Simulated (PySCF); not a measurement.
From one molecule to another.

First species: C4GeN4.
SMILES: `N#[C][Ge]([C]#N)([C]#N)[C]#N`

Second species: C6H10BP.
Atom-mapped SMILES: `[BH3-:1][PH2+:2][c:3]1[cH:4][cH:5][cH:6][cH:7][cH:8]1` (hydrogens: H9, H10, H11 on B1; H12, H13 on P2; H14 on C4; H15 on C5; H16 on C6; H17 on C7; H18 on C8)

Levels: PBE0/def2-SVPD for dipole moment, HOMO energy, LUMO energy, HOMO–LUMO gap, static isotropic polarisability and electronic spatial extent ⟨r²⟩ about the centre of nuclear charge; TDDFT PBE0/def2-SVPD for lowest singlet excitation; TDA PBE0/def2-SVPD for lowest triplet excitation (Tamm–Dancoff). Geometries: PBE0-D3(BJ)/def2-SVP. All species are isolated and taken at one optimised geometry, non-relativistic unless stated. Electronic properties by PySCF.

The conformers computed, where there is a choice (atom-mapped SMILES and torsion angles):
- `[BH3-:1][PH2+:2][c:3]1[cH:4][cH:5][cH:6][cH:7][cH:8]1`: B1–P2–C3–C4 -88°

Task: Which of the two has the higher HOMO energy, and by how much?

Result: The second: -7.67 eV against -11.39 eV, a difference of 3.72 eV.

Task: Which of the two has the higher ⟨r²⟩, and by how much?

Result: The first: 1402 bohr² against 1336 bohr², a difference of 66 bohr².

Task: Which has the higher static isotropic polarisability?

Result: The second: 114.5 au against 82.2 au, a difference of 32.3 au.

Task: Which has the higher LUMO energy?

Result: The second: -1.18 eV against -2.83 eV, a difference of 1.65 eV.

Task: Which has the higher dipole moment?

Result: The second: 4.87 D against 0.00 D, a difference of 4.87 D.

Task: Which has the higher HOMO–LUMO gap?

Result: The first: 8.56 eV against 6.49 eV, a difference of 2.07 eV.

Task: Which has the higher S1 energy?

Result: The first: 6.69 eV against 5.30 eV, a difference of 1.39 eV.

Task: Which has the higher T1 energy?

Result: The first: 5.56 eV against 3.97 eV, a difference of 1.59 eV.

On the first: S1 lies 1.87 eV below the HOMO–LUMO gap. In wavenumbers S1 is 53900 cm⁻¹ (1 eV = 8065.54 cm⁻¹). The calculation is non-relativistic and has no spin–orbit coupling, an omission that weighs most on germanium.

On the second: In wavenumbers S1 is 42700 cm⁻¹ (1 eV = 8065.54 cm⁻¹). The dipole equals about 16.3 × 10⁻³⁰ C·m (1 D = 3.33564 × 10⁻³⁰ C·m).

Cost: of two timed runs behind this (TDDFT PBE0/def2-SVPD; inputs of 9 to 18 atoms), the shorter took 2.9 min of wall time and the longer 3.7 min, on one thread of Arm Neoverse V1 (where recorded). Some hosts were shared with other jobs, which can slow a run.
